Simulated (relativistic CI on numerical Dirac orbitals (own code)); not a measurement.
# Slater and spin-orbit integrals, Bh LIV

Calculated at this level of theory: Dirac-Coulomb-Breit CI, orbitals from a KLI potential per configuration, a model potential for QED, unscaled Slater integrals (own radial code, finite nucleus).

Slater integrals F^k, G^k are unscaled and averaged over j, outside the closed core [Ar] 3d10 4d10; ζ comes from projecting the Hamiltonian with its Breit term on Σ l·s of the shell.

- 4s2 4p6 4f8: F^2(4f,4f) = 428530, F^4(4f,4f) = 280980, F^6(4f,4f) = 206030, ζ(4f) = 73639 cm⁻¹; <r>(4f) = 0.2481, <r^2>(4f) = 0.06993 (bohr units).
- 4s2 4p6 4f7 5s: F^2(4f,4f) = 430860, F^4(4f,4f) = 282600, F^6(4f,4f) = 207250, ζ(4f) = 74572, G^3(4f,5s) = 59514 cm⁻¹; <r>(4f) = 0.2469, <r^2>(4f) = 0.06926, <r>(5s) = 0.433, <r^2>(5s) = 0.2097 (bohr units).
- 4s2 4p5 4f9: ζ(4p) = 3.2914e+06, F^2(4f,4f) = 428040, F^4(4f,4f) = 280630, F^6(4f,4f) = 205770, F^2(4p,4f) = 386210, G^2(4p,4f) = 305810, G^4(4p,4f) = 224180, ζ(4f) = 73076 cm⁻¹; <r>(4p) = 0.2606, <r^2>(4p) = 0.07752, <r>(4f) = 0.2483, <r^2>(4f) = 0.07007 (bohr units).

Averages of the first 5 configurations, taken without configuration mixing, which lowers the lowest level and can move excited configurations by several eV; other configurations of the list can lie among them:

| Configuration | Parity | States | Average energy above the lowest level (eV) |
| --- | --- | --- | --- |
| 4s2 4p6 4f8 | even | 3003 | 96.1 |
| 4s2 4p6 4f7 5s | odd | 6864 | 609.6 |
| 4s2 4p5 4f9 | even | 12012 | 1196.3 |
| 4s 4p6 4f9 | odd | 4004 | 1830.0 |
| 4p6 4f9 5s | odd | 4004 | 4084.3 |

Run time: the calculation behind this took 2.6 s of wall time on one thread (processor not recorded).
